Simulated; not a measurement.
Starting geometry of a relaxation: In2F4, start arrangement: trans-bent.

```xyz
6

In     0.0000     0.0000    -1.4200
In     0.0000     0.0000     1.4200
F     -1.0945     1.5124    -2.1165
F     -1.0945    -1.5124    -2.1165
F      1.0945     1.5124     2.1165
F      1.0945    -1.5124     2.1165
```
Charge 0, spin multiplicity 1.

Level of theory: B3LYP (VWN5)-D3(BJ)/def2-TZVP with def2 ECPs, restricted as run.

After 6 energy evaluations the energy has fallen by 26.9 kcal/mol and the network of the start is kept, and the end is planar, 5 bonds (4 F with 1 neighbour, 2 In with 3 neighbours), SMILES [F][In]([F])[In]([F])[F]. The end point (D2h): probably a shallow saddle point (20i cm⁻¹).

Final geometry:
Bond lengths (Å): In1–In2 2.741, In1–F3 1.947, In1–F4 1.947, In2–F5 1.947, In2–F6 1.947; angles (°): In2–In1–F3 124.8, In2–In1–F4 124.8, F3–In1–F4 110.3, In1–In2–F5 124.8, In1–In2–F6 124.8, F5–In2–F6 110.3.

Another start of this set ends 4.93 kcal/mol lower at this level (three-dimensional, 5 bonds (4 F with 1 neighbour, 1 In with 2 neighbours, 1 In with 4 neighbours); Cs). Spin–orbit coupling is left out, which matters for heavy atoms. Bonds are judged by distance (1.2 times the sum of covalent radii, 1.32 for bridging hydrogen, 1.5 where pieces are held stiffly; atoms across a flat four-ring of two O, N, S or halogen bridges, and doubly bridged s-block atoms, are not joined).
